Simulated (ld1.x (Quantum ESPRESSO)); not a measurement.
## Scattering properties, ultrasoft potential for bromine

Br (Z = 35), ultrasoft, made with ld1.x (Quantum ESPRESSO) 7.5 (PBE, non-relativistic). Core [Ne], reference 3s2 3p6 3d10 4s2 4p5. Waves: 3s (bound): rcut 0.75, rcutus 0.80 bohr; 4s (bound): rcut 0.75, rcutus 0.80 bohr; 3p (bound): rcut 0.75, rcutus 0.80 bohr; 4p (bound): rcut 0.75, rcutus 0.80 bohr; 3d (bound): rcut 1.05, rcutus 1.30 bohr; 3d channel at -4.65 Ry: rcut 1.05, rcutus 1.30 bohr. Local part: all-electron potential smoothed inside 1.48 bohr (lloc = -2). Core correction: none. Augmentation charge: PSQ, radius 0.70 bohr.

The phase is arctan(r·u′/u) with u = r·R(r), unwrapped; energies in Ry, scanned from -19 to 5 Ry. A pole is an energy at which the radial function vanishes at the test radius. The pseudo phase is shifted by a multiple of π to meet the all-electron one at the reference energy, and phase errors are pseudo minus all-electron; the curves can meet again beyond the range given. Levels narrower than the energy grid can be missing from the lists of poles.

Q: For each channel, where are the poles, and over which energies does the pseudopotential scatter like the atom?

A:

```
channel  radius (bohr)  reference energy (Ry)  poles, all-electron  poles, pseudo  unbroken range about the reference energy with phases within 0.05 rad  phase error 1 Ry above the reference energy (rad)
      s           1.61                  -1.43         -16.85, 3.79   -16.85, 3.81                                                        the whole range                                             +0.000
      p           1.61                  -0.58               -12.57         -12.57                                                        the whole range                                             +0.000
      d           1.61                  -5.02                -4.89          -4.89                                                              below 2.0                                             +0.000
```

Phases in the p channel:

| E (Ry) | all-electron | pseudo |
| --- | --- | --- |
| -19.00 | 1.418 | 1.418 |
| -18.04 | 1.413 | 1.413 |
| -17.08 | 1.408 | 1.408 |
| -16.12 | 1.402 | 1.402 |
| -15.16 | 1.394 | 1.394 |
| -14.20 | 1.383 | 1.383 |
| -13.24 | 1.359 | 1.359 |
| -12.28 | -1.721 | -1.721 |
| -11.32 | -1.761 | -1.761 |
| -10.36 | -1.778 | -1.777 |
| -9.40 | -1.793 | -1.793 |
| -8.44 | -1.810 | -1.810 |
| -7.48 | -1.830 | -1.830 |
| -6.52 | -1.856 | -1.855 |
| -5.56 | -1.889 | -1.889 |
| -4.60 | -1.935 | -1.935 |
| -3.64 | -2.004 | -2.003 |
| -2.68 | -2.117 | -2.117 |
| -1.72 | -2.336 | -2.335 |
| -0.76 | -2.830 | -2.830 |
| 0.20 | -3.665 | -3.664 |
| 1.16 | -4.196 | -4.196 |
| 2.12 | -4.431 | -4.430 |
| 3.08 | -4.554 | -4.552 |
| 4.04 | -4.629 | -4.628 |
| 5.00 | -4.683 | -4.681 |

The calculation behind this took 5.2 s of wall time on one thread (processor not recorded).
